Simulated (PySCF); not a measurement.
Someone meant to run M06/STO-3G (PySCF) on C2H9GaN, doublet, at a GFN2-xTB geometry (such geometries of metal compounds can be far from the true shape) (the spin is typed, not shown lowest).

The PySCF input:
```python
from pyscf import gto, scf, dft

mol = gto.Mole()
mol.atom = '''
    Ga    0.355652    0.125675    0.458490
    C     1.057252    1.028231   -1.367268
    H     1.881702    0.474578   -1.820714
    H     1.402197    2.046522   -1.178389
    H     0.235676    1.079717   -2.085913
    C    -1.707799    0.525046    0.931879
    H    -2.196294   -0.323234    1.415391
    H    -2.247498    0.759459    0.010960
    H    -1.792891    1.385373    1.598212
    N    -0.396543   -1.793939   -0.883601
    H    -1.128874   -1.352949   -1.431240
    H    -0.805480   -2.584367   -0.395890
    H     0.305348   -2.143112   -1.528061
'''
mol.basis = 'sto-3g'
mol.charge = 0
mol.spin = 1
mol.verbose = 3
mol.build()

mf = dft.UKS(mol)
mf.xc = 'm06'
mf.max_cycles = 200
mf.conv_tol = 1e-2
mf.kernel()
```

What the program printed (banner, timings and long lists left out):

```
<class 'pyscf.dft.uks.UKS'> does not have attributes  max_cycles

converged SCF energy = -2036.71701399766  <S^2> = 0.75213765  2S+1 = 2.0021365
```

Task: Why isn't this the intended calculation, and what should change?

Result: mf.max_cycles is no attribute (max_cycle is), and conv_tol is loose. The run ends without an error, but with the wrong result: -2036.71701 Eh against -2036.71740 Eh for the correct input (0.244 kcal/mol). Mend: drop both lines.
```diff
 mf.xc = 'm06'
-mf.max_cycles = 200
-mf.conv_tol = 1e-2
 mf.kernel()
```
